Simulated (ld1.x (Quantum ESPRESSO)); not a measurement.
uranium (U): one change to a TM potential, before and after

- Element: U
- Generator: ld1.x (Quantum ESPRESSO) 7.5
- Type: norm-conserving Troullier–Martins (Kleinman–Bylander form)
- Functional: PBE
- Relativity: scalar-relativistic
- Frozen core: [Xe] 4f14 5d10 6s2
- Valence charge: 12
- Reference configuration: 5f3 6p6 6d1.5 7s1.5 7p0
- Partial waves: 6p (bound): rc 1.65 bohr; 6d (bound): rc 3.25 bohr; 5f (bound): rc 1.40 bohr; 7s (bound): rc 2.60 bohr
- Local potential: the s channel
- Core correction: none

All-electron outer shells of the reference configuration (PBE, scalar-relativistic, ld1.x):

```tsv
shell	level (eV)	outermost node (bohr)	outermost maximum (bohr)
5d	-98.55	0.43	0.80
6s	-47.41	0.78	1.35
6p	-22.83	0.89	1.61
7s	-4.06	1.75	3.50
5f	-2.92	0.44	1.05
6d	-2.08	1.07	2.44
7p	-1.08	2.23	5.09
```

Change: core correction a·sin(br)/r model core inside 1.42 bohr.

Cutoffs: the cutoffs (Ry, on a coarse ladder) from which the occupation-weighted sum of valence levels, in a spherical-Bessel basis at the reference potential, stays within 10 and 1 mRy of its value at 400 Ry; they do not see the model core or the augmentation charge, which bear on the density cutoff. Errors are all-electron minus pseudo energies relative to the spin-unpolarised reference configuration.

How do hardness, ghosts and transferability respond?

The potential gets neither clearly harder nor softer (110 Ry and 140 Ry → 110 Ry and 140 Ry); of the 7 tests that both files solve, the error grows in 3 and shrinks in 3 by more than 15 % and 0.3 meV (median size 6.3 → 19.6 meV); neither file shows a bound ghost at the reference potential, the only one tested. A model core, the more so a compact one, raises the density cutoff, which this test does not measure.

| quantity | base | changed |
| --- | --- | --- |
| cutoff, loose | 110 Ry | 110 Ry |
| cutoff, tight | 140 Ry | 140 Ry |
| bound ghosts | none | none |
| error for 5f3 6p6 6d1 7s2 7p0, meV [ΔE -0.97 eV] | -0.4 | -0.7 |
| error for 5f3 6p6 6d1 7s1 7p0, meV [ΔE 5.74 eV] | +6.3 | +4.4 |
| error for 5f3 6p6 6d1 7s0 7p0, meV [ΔE 17.78 eV] | -5.8 | -20 |
| error for 5f3 6p6 6d1 7s1.5 7p0, meV [ΔE 1.75 eV] | +1.9 | +1.5 |
| error for 5f2 6p6 6d1 7s2 7p0, meV [ΔE 7.53 eV] | +515 | +426 |
| error for 5f2 6p6 6d0 7s0 7p0, meV [ΔE 68.60 eV] | -398 | -577 |
| error for 5f4 6p6 6d0 7s2 7p0, meV [ΔE -1.07 eV] | -157 | -206 |
| s: phases at 3.57 bohr within 0.05 rad from the reference energy up to (Ry; the scan ends near 5) | 0.0 | 0.0 |
| p: phases at 3.57 bohr within 0.05 rad from the reference energy up to (Ry; the scan ends near 5) | -0.2 | -0.2 |
| d: phases at 3.57 bohr within 0.05 rad from the reference energy up to (Ry; the scan ends near 5) | 1.5 | 1.5 |
| f: phases at 3.57 bohr within 0.05 rad from the reference energy up to (Ry; the scan ends near 5) | 0.4 | 0.4 |

Base: These tests converged, but a pseudo level misses the all-electron one widely, so the file describes the atom poorly there or has found another state: 5f2 6p6 6d0 7s0 7p0: empty 7s by 5.3 eV (a node warning on the way). Changed file: These tests converged, but a pseudo level misses the all-electron one widely, so the file describes the atom poorly there or has found another state: 5f2 6p6 6d0 7s0 7p0: empty 7s by 5.7 eV (a node warning on the way).

The phases are scanned on a grid, which can step over a narrow ghost, so a range of agreement may be shorter than given.

Of two timed runs behind this, the shorter took 5.4 s of wall time and the longer 7.7 s, on one thread (processor not recorded).
